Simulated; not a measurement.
Ideal-gas functions of F2H2NSV (`[NH2][V]([F])([F])=[S]`) at 600 K and 1 bar, from a frequency run at PBE0-D4/def2-TZVP.

Molar mass 137.03 g/mol, point group Cs (symmetry number 1), electronic degeneracy 1, moments of inertia 149.802, 215.832, 215.938 u Å². Harmonic wavenumbers (cm⁻¹, unscaled): 198, 212, 222, 223, 241, 369, 464, 596, 658, 759, 785, 802, 1521, 3545, 3683.

Use S(trans) = R[1.5 ln M + 2.5 ln T − 1.1517]; rotational temperatures θ = 24.2544 K / I; S(rot) = R[ln(√π/σ · √(T³/θAθBθC)) + 1.5]; for each mode x = 1.438777 ν̃/T, S = R[x/(eˣ − 1) − ln(1 − e⁻ˣ)] and H = RT x/(eˣ − 1); 1 cm⁻¹ = 0.0119627 kJ/mol; R = 8.31446 J/(mol·K).

Q: By hand: the entropy, in J/(mol·K).

A: Translation 184.8. Rotation: θ = 0.1619, 0.1124, 0.1123 K, giving 122.8. Vibration, mode by mode: 14.59, 14.03, 13.65, 13.62, 12.99, 9.60, 7.84, 6.02, 5.33, 4.40, 4.18, 4.05, 1.03, 0.02, 0.01, in all 111.4. Electronic 0.0. Sum 419.0 J/(mol·K).

Q: By hand: H − E and G − E in kJ/mol, counted from the electronic energy.

A: Zero-point energy ½ × 14278 × 0.0119627 = 85.4; thermal vibration 34.7; translation, rotation and pV give 4 RT = 20.0. H − E = 140.1 kJ/mol, and G − E = 140.1 − 600 × 419.0/1000 = -111.3 kJ/mol.

Vibration gives 27 % of the entropy. The sum counts one conformer and one mirror image; others add a mixing term.

Wall times of runs on this molecule (7 atoms): PBE0-D4/def2-TZVP relaxation, 38 s; PBE0-D4/def2-TZVP vibrational analysis, 3.1 min. They ran on 4 threads of Arm Neoverse N1. The hosts were shared with other jobs. The program was a development build.
